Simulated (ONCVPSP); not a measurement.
**PBE ONCV dataset for nickel, scalar-relativistic all-electron reference.**

```
Element                 : nickel
Generator               : ONCVPSP 4.0.1
Type                    : optimised norm-conserving Vanderbilt (ONCV)
Functional              : PBE
Relativity              : scalar-relativistic
Frozen core             : [Ar]
Valence charge          : 10
Reference configuration : 3d8.5 4s1.5
Partial waves           : 4s: rc 1.70 bohr, ncon 4, nbas 7, qcut 4.2 1/bohr, 1 projector; p scattering state at 0.45 Ha: rc 1.40 bohr, ncon 5, nbas 10, qcut 5.4 1/bohr, 2 projectors, debl 1.7 Ha; 3d: rc 1.40 bohr, ncon 3, nbas 7, qcut 10 1/bohr, 2 projectors, debl 2.2 Ha
Local potential         : polynomial inside 0.95 bohr (lpopt 1, dvloc0 0 Ha)
Core correction         : none
```

All-electron outer shells of the reference configuration (PBE, scalar-relativistic, ld1.x):

```tsv
shell	level (eV)	outermost node (bohr)	outermost maximum (bohr)
3p	-68.74	0.27	0.65
3d	-6.58	–	0.63
4s	-5.04	0.92	2.29
```

Question: Is a potential produced?

Answer: No. ONCVPSP 4.0.1 stopped with "optimize: ERROR ps0norm > uunorm, code will stop": the continuity conditions at rc already need more norm inside rc than the all-electron wave has, so norm conservation cannot be met. It happened in the s channel.

Time and hardware: the ONCVPSP run behind this lasted 0.3 s of wall time on one thread (processor not recorded). The command was `oncvpsp.x < Ni.dat > Ni.out`.
